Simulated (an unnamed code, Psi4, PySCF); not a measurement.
trifluoromethane (CHF3), singlet, geometry from GFN2-xTB. Base run: PBE0/def2-SVP (PySCF).

Input for PySCF:
```python
from pyscf import gto, scf, dft

mol = gto.M(
    atom='''
C     0.001846    0.001479    0.337026
H     0.007891    0.006322    1.440843
F     0.027274    1.242683   -0.133867
F     1.061987   -0.646440   -0.131245
F    -1.091368   -0.597932   -0.119665
''',
    basis='def2-svp',
    charge=0,
    spin=0,
    verbose=4,
)

mf = dft.RKS(mol)
mf.xc = 'pbe0'
mf.kernel()
```

The same geometry, method and basis name were run in the unnamed code and Psi4 and PySCF, at each program's defaults and at the settings that a row names. The base is PySCF at its defaults. Differences at the defaults can come from grids, fitting, cores and function types together.

```json
[
 {"code and settings": "PySCF, defaults (exact integrals, its default grid, spherical functions)", "ΔE vs base (mEh)": "0.000", "basis functions": "61", "E (Eh)": "-337.65408", "SCF cycles": "8", "dipole (D)": "1.53"},
 {"code and settings": "Psi4, defaults (density fitting with its default set, its default grid, spherical functions)", "ΔE vs base (mEh)": "-0.008", "basis functions": "61", "E (Eh)": "-337.65409", "SCF cycles": "7", "dipole (D)": "1.53"},
 {"code and settings": "unnamed code, defaults (factorised integrals, its default grid, spherical functions)", "ΔE vs base (mEh)": "-0.002", "basis functions": "61", "E (Eh)": "-337.65408", "SCF cycles": "-", "dipole (D)": "-"},
 {"code and settings": "PySCF, density fitting with def2-universal-jkfit", "ΔE vs base (mEh)": "0.004", "basis functions": "61", "E (Eh)": "-337.65407", "SCF cycles": "8", "dipole (D)": "1.53"},
 {"code and settings": "PySCF, fine grid", "ΔE vs base (mEh)": "-0.011", "basis functions": "61", "E (Eh)": "-337.65409", "SCF cycles": "8", "dipole (D)": "1.53"},
 {"code and settings": "Psi4, exact integrals, spherical functions, fine grid", "ΔE vs base (mEh)": "-0.011", "basis functions": "61", "E (Eh)": "-337.65409", "SCF cycles": "9", "dipole (D)": "1.53"},
 {"code and settings": "unnamed code, high accuracy", "ΔE vs base (mEh)": "-0.011", "basis functions": "61", "E (Eh)": "-337.65409", "SCF cycles": "-", "dipole (D)": "-"}
]
```
